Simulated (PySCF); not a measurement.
C4H7BrO2.
Numbering: `[CH3:1][O:2][C@H:3]([CH3:4])[C:5](=[O:6])[Br:7]` (hydrogens: H8, H9, H10 on C1; H11 on C3; H12, H13, H14 on C4)

Torsions of this conformer, `[CH3:1][O:2][C@H:3]([CH3:4])[C:5](=[O:6])[Br:7]`: C1–O2–C3–C4 -168°, O2–C3–C5–O6 12°.

The closed-shell ground state was solved at several levels (PySCF, density fitting, gas phase). The structure is a single GFN2-xTB conformer in the gas phase; no vibrational or solvent corrections. Relativistic effects, spin–orbit coupling among them, are left out although an element past zinc is present.

```
              level  basis functions  total energy (Eh)  HOMO (eV)  LUMO (eV)  gap (eV)  dipole (D)
CAM-B3LYP/def2-SVPD              223         -2880.7013      -9.38      -0.24      9.14        2.55
      PBE0/pcSseg-1              178         -2880.2804      -7.94      -1.28      6.66        2.57
```

Q: Estimate the row for PBE0/def2-SVPD, a basis of 223 functions; the other rows only guide the guess.

A: Total energy -2880.0733 Eh, HOMO -8.01 eV, LUMO -1.42 eV, gap 6.59 eV, dipole 2.55 D.

Q: Over all these levels, which gives the widest orbital gap and which the narrowest?

A: CAM-B3LYP/def2-SVPD (range-separated hybrid) has the widest, 9.14 eV, and PBE0/def2-SVPD (global hybrid, 25 % exact exchange) the narrowest, 6.59 eV. The two share the basis. From the narrowest to the widest the HOMO moves by -1.37 eV and the LUMO by +1.18 eV.

Q: How far do the dipole and the HOMO energy spread over the levels?

A: The dipole runs from 2.55 to 2.57 D (mean 2.55 D) and the HOMO from -9.38 to -7.94 eV.

Wall times with 14 atoms in the input: PBE0/pcSseg-1 NMR shielding, 23 s on one thread of Arm Neoverse V2; TDDFT PBE0/def2-SVPD, 39 s on one thread of Arm Neoverse V2; TDDFT CAM-B3LYP/def2-SVPD, 3.2 min on one thread (processor not recorded). This isn't a like-for-like benchmark. Some hosts were shared with other jobs, which can slow a run.
